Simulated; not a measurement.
The same carbene extrusion along the group F, Cl, Br.

Gas-phase electronic energies from the program, PBE0-D4/def2-TZVP geometries. CCSD(T)/CBS is the MP2 limit (def2-TZVPP, def2-QZVPP) plus CCSD(T) − MP2 in def2-TZVPP, frozen cores. This one scheme is used for every species. Triplets are unrestricted, without spin–orbit coupling. For Br outer-core shells are correlated without core-valence functions, which leaves a few kJ/mol of doubt a bond. Scalar relativity is left out up to krypton. One conformer a species, not always the lowest.

```
                                                reaction  CCSD(T)/CBS(def2) (kcal/mol)
  `C[SiH2][SiH2]F` → `[CH2]` (triplet) + `F[SiH2][SiH3]`                         113.5
`C[SiH2][SiH2]Cl` → `[CH2]` (triplet) + `[SiH3][SiH2]Cl`                         113.9
`C[SiH2][SiH2]Br` → `[CH2]` (triplet) + `[SiH3][SiH2]Br`                             ?
```

(1) Fill in the missing values. (An estimate is asked.)

Largest T1 diagnostic: 0.012, for `F[SiH2][SiH3]`.

Results:

(1) Computed: `C[SiH2][SiH2]Br` → `[CH2]` (triplet) + `[SiH3][SiH2]Br`: +114.1 kcal/mol.

Wall times of runs on species here (3 to 11 atoms): PBE0-D4/def2-TZVPP single point (7 runs), 0.5 to 8.5 s each; PBE0-D4/def2-TZVP vibrational analysis (6 runs), 1.9 s to 7.8 min each. They ran on 2 to 4 threads of various AMD EPYC and Arm Neoverse processors (where recorded). Some hosts were shared, so the times are rough. The program was a development build.
